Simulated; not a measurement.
Si2C2, relaxed as a singlet with RKS PBE-D4/def2-TZVP, starting from the GFN1-xTB geometry. Force threshold 0.02 eV/Å.

The structure comes from a short search, and lower isomers may exist.

Start:

```xyz
4

Si    0.7870   -0.6059   -0.8759
Si   -0.7844    0.6104    0.8754
C    -0.7117    0.3756   -0.8995
C     0.7091   -0.3801    0.9001
```

Question: Estimate the energy that the relaxation releases and the steps that it takes.

Answer: 338.5 kJ/mol, in 8 steps; 5 s on 4 threads of Arm Neoverse V2 on a shared host. No frequencies were taken in this run, so the end may be a saddle point.

Question: Does the start keep its bonding and symmetry?

Answer: Bonds formed: C3–C4 (atoms count from 1). The end is the same structure that another start reached, the lowest one found. Point group D2h at the start, D2h at the end, both within 0.05 Å.

Question: Predict the relaxed structure.

Answer: 
Cartesian coordinates in Å:
```
Si 1.007 -0.779 -1.122
Si -1.007 0.780 1.122
C -0.426 0.226 -0.539
C 0.426 -0.226 0.539
```
Bond lengths: 4 × C–Si 1.84 Å; 1 × C–C 1.45 Å.
